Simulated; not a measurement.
Species: Si2+. Configuration: [Ne] 3s2. Calculated with a radial shooting solver on a logarithmic mesh with Libxc functionals: scalar-relativistic Kohn-Sham, BLYP, spin-polarised, spherical densities, point nucleus.

X-ray form factor f0, the Fourier transform of the density (f0(0) = 12):

| sin(theta)/lambda (1/angstrom) | f0 (electrons) |
|---|---|
| 0.05 | 11.791 |
| 0.1 | 11.230 |
| 0.15 | 10.477 |
| 0.2 | 9.688 |
| 0.25 | 8.956 |
| 0.3 | 8.308 |
| 0.4 | 7.198 |
| 0.5 | 6.205 |
| 0.6 | 5.281 |
| 0.8 | 3.742 |
| 1 | 2.706 |
| 1.25 | 1.973 |
| 1.5 | 1.603 |
| 2 | 1.265 |

Cost: the run behind this took 0.09 s on one thread (processor not recorded).
